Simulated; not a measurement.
Reactions of C₃H₂F₆, SMILES `FC(F)C(F)C(F)(F)F`.

Gas-phase electronic energies from the program, PBE0-D4/def2-TZVP geometries. CCSD(T)/CBS is the MP2 limit (def2-TZVPP, def2-QZVPP) plus CCSD(T) − MP2 in def2-TZVPP, frozen cores. This one scheme is used for every species. Functionals use def2-TZVPP. Elements past krypton have def2 core potentials. For Te outer-core shells are correlated without core-valence functions, which leaves a few kJ/mol of doubt a bond. Each species was taken in one conformer, which may not be the lowest.

```json
{"reaction": "`FC(F)C(F)C(F)(F)F` + `OB(O)[TeH]` → `OB(O)[Te]C(F)(F)F` + `FCC(F)F`", "CCSD/CBS(def2) (kJ/mol)": "4", "r2SCAN-D4 (kJ/mol)": "3", "ωB97M-V (kJ/mol)": "4", "CCSD(T)/CBS(def2) (kJ/mol)": "1"}
{"reaction": "`FC(F)C(F)C(F)(F)F` + ethanol → `CCOC(F)(F)F` + `FCC(F)F`", "CCSD/CBS(def2) (kJ/mol)": "-36", "r2SCAN-D4 (kJ/mol)": "-38", "ωB97M-V (kJ/mol)": "-37", "CCSD(T)/CBS(def2) (kJ/mol)": "-35"}
{"reaction": "`FC(F)C(F)C(F)(F)F` + `OCF` → `FCOC(F)F` + `FCC(F)(F)F`", "CCSD/CBS(def2) (kJ/mol)": "-13", "r2SCAN-D4 (kJ/mol)": "-16", "ωB97M-V (kJ/mol)": "-14", "CCSD(T)/CBS(def2) (kJ/mol)": "-12"}
{"reaction": "`FC(F)C(F)C(F)(F)F` + H₂O → `OC(F)F` + `FCC(F)(F)F`", "CCSD/CBS(def2) (kJ/mol)": "-21", "r2SCAN-D4 (kJ/mol)": "-29", "ωB97M-V (kJ/mol)": "-26", "CCSD(T)/CBS(def2) (kJ/mol)": "-20"}
```

Largest T1 diagnostic: 0.013, for `OB(O)[Te]C(F)(F)F`.

Wall-clock times of runs on species here (3 to 12 atoms): CCSD(T)/def2-QZVPP single point, 1.4 s on 2 threads; PBE0-D4/def2-TZVP vibrational analysis (10 runs), 0.8 s to 2.3 min each on 2 to 4 threads, plus one NVIDIA H100 GPU for 2 of the runs. They ran on AMD EPYC 7R13 or Arm Neoverse V2 (where recorded). Some hosts and some GPUs were shared, so the times are rough. The program was a development build.
